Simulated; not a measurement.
Tc3+, configuration [Kr] 4d4. Method: Dirac Kohn-Sham, PBEsol, spin-unpolarised, spherical densities, point nucleus; open shells fill j = l - 1/2 first; computed with a radial shooting solver on a logarithmic mesh with Libxc functionals.

X-ray form factor f0, the Fourier transform of the density (f0(0) = 40):

sin(theta)/lambda (1/angstrom)  f0 (electrons)
0.05                                    39.527
0.1                                     38.195
0.15                                    36.234
0.2                                     33.927
0.25                                    31.532
0.3                                     29.234
0.4                                     25.289
0.5                                     22.290
0.6                                     19.999
0.8                                     16.458
1                                       13.459
1.25                                    10.359
1.5                                      8.175
2                                        5.960

Cost: the calculation behind this took 0.13 s (wall time) on one thread (processor not recorded).
